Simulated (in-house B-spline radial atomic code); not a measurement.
**Ionising Mc with different functionals**

Computed with a B-spline radial code for spherical atoms: scalar-relativistic (spin-free X2C) Hamiltonian, Fermi nucleus of rms radius 6.10357 fm, spin-polarised at highest spin, spherical fractional occupations for the functionals, the average over the highest-spin determinants for Hartree-Fock. The ionisation energy is the difference of two self-consistent energies, [Rn] 5f14 6d10 7s2 7p3 → [Rn] 5f14 6d10 7s2 7p2, without Breit or QED terms; ε is the level of the shell that loses the electron (its least bound occupied spin orbital). There is no spin-orbit coupling in this Hamiltonian.

Hybrids are left out here: with spherical fractional occupations of an open shell their exact exchange keeps a self-interaction that integer-occupation calculations don't have.

```tsv
method	rung	ΔSCF (eV)	-ε(7p) (eV)
Hartree-Fock	Hartree-Fock	7.74	8.11
LDA VWN5	LDA	8.20	5.00
LDA PW92	LDA	8.20	4.99
LDA exchange-only	LDA	7.45	4.33
PBE	GGA	8.05	4.87
PBEsol	GGA	8.09	4.90
BLYP	GGA	7.81	4.61
RPBE	GGA	7.99	4.83
PW91	GGA	8.10	4.92
BP86	GGA	8.16	4.97
AM05	GGA	8.05	4.87
OLYP	GGA	7.81	4.62
TPSS	meta-GGA	8.03	4.87
SCAN	meta-GGA	8.39	5.32
r2SCAN	meta-GGA	8.39	5.22
revTPSS	meta-GGA	8.04	4.88
```

Time and hardware: 16 timed runs behind this took 0.38 to 0.74 s of wall time each (median 0.41 s), on one thread (processor not recorded).
